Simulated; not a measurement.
Computed with an electronic-structure code on PBE0-D4/def2-TZVP structures; ΔE is electronic, products minus reactants. CCSD(T)/CBS adds triple-zeta CCSD(T) − MP2 to the extrapolated MP2 energy (def2 sets, frozen cores). This one scheme is used for every species. DFT in def2-TZVPP. B3LYP here is the variant with VWN-RPA as its local correlation; programs differ in this. For Ge outer-core shells are correlated without core-valence functions, which leaves a few kJ/mol of doubt a bond. Scalar relativity is left out up to krypton. One conformer a species, not always the lowest.

`[CH3][Zn][CH2][CH2][GeH3]` + NH₃ → `NC[CH2][GeH3]` + `[CH3][ZnH]`  (substitution at a C–Zn bond)

`[CH3][Zn][CH2][CH2][GeH3]`:

Cartesian coordinates in Å:
```
C 1.178 2.565 -1.210
Zn 0.083 1.377 -0.131
C -1.035 0.217 0.992
C -0.456 -1.168 1.292
Ge -0.100 -2.168 -0.351
H 1.096 2.311 -2.270
H 0.874 3.608 -1.090
H 2.232 2.489 -0.929
H -2.008 0.116 0.496
H -1.238 0.752 1.928
H -1.126 -1.767 1.919
H 0.491 -1.097 1.835
H 0.837 -1.310 -1.237
H 0.573 -3.531 -0.102
H -1.403 -2.394 -1.142
```

NH₃:

Cartesian coordinates in Å:
```
N -0.140 0.075 -0.233
H 0.859 0.036 -0.391
H -0.296 0.728 0.525
H -0.424 -0.839 0.100
```

`NC[CH2][GeH3]`:

Z-matrix (Å, degrees):
```
C
C 1 1.517
N 1 1.456 2 110.5
H 1 1.102 2 109.2 3 -125.6
H 1 1.095 2 109.5 3 118.3
Ge 2 1.959 1 113.3 3 -176.7
H 2 1.095 1 110.3 3 62.5
H 2 1.093 1 109.7 3 -55.0
H 3 1.013 1 110.7 2 178.5
H 3 1.013 1 110.2 2 -63.4
H 6 1.541 2 110.5 1 -61.1
H 6 1.540 2 110.2 1 58.6
H 6 1.539 2 110.4 1 178.8
```

`[CH3][ZnH]`:

Cartesian coordinates in Å:
```
C -0.152 -0.539 -0.433
Zn 0.264 0.940 0.754
H -1.207 -0.529 -0.719
H 0.444 -0.488 -1.349
H 0.056 -1.499 0.048
H 0.595 2.116 1.698
```

CCSD(T)/CBS gives +51.8 kJ/mol.

**Question.** Another level gave +43.2 kJ/mol. Which?
A. B3LYP/def2-TZVPP
B. MP2/def2-TZVPP
C. CCSD(T)/def2-TZVPP
D. B3LYP-D4/def2-TZVPP

**Answer.** D. B3LYP-D4 43.2, MP2/def2-TZVPP 55.6, CCSD(T)/def2-TZVPP 47.3, B3LYP 39.1 kJ/mol.

Largest T1 diagnostic among the species: 0.014.

The D4 term adds +4.1 kJ/mol with B3LYP and +2.5 kJ/mol with PBE0; it sums over pairs of atoms, weighted by their polarisabilities, and B3LYP, whose exchange is more repulsive, gets the larger term. In def2-TZVPP, CCSD(T) changes the Hartree–Fock value by +26.7 kJ/mol (the triples alone add +3.8 kJ/mol) and MP2 changes it by +35.0 kJ/mol. From PBE to PBE0 (25 % exact exchange), in def2-TZVPP and without D4, ΔE moves by −3.3 kJ/mol.

CCSD(T)/CBS has its own doubt, a few kJ/mol and more with outer-core shells, so smaller differences from it don't rank the levels.

Wall times of runs on species here (4 to 15 atoms): PBE0-D4/def2-TZVPP single point (4 runs), 0.46 to 5.5 s each on 2 to 4 threads, plus one NVIDIA H100 GPU for one of the runs; B3LYP-D4/def2-TZVPP single point (4 runs), 0.83 to 9.5 s each on 2 to 4 threads, plus one NVIDIA H100 GPU for one of the runs; PBE0-D4/def2-TZVP relaxation (4 runs), 2.4 to 27 s each on 2 to 4 threads, plus one NVIDIA H100 GPU for one of the runs; PBE0-D4/def2-TZVP vibrational analysis (3 runs), 7.5 s to 3.3 min each on 2 to 4 threads, plus one NVIDIA H100 GPU for one of the runs; CCSD(T)/def2-TZVPP single point (2 runs), 1.6 s to 3.4 min each on 2 to 4 threads. They ran on AMD EPYC 7R13 or Arm Neoverse V2. The hosts and some GPUs were shared, so the times are rough. The program was a development build.
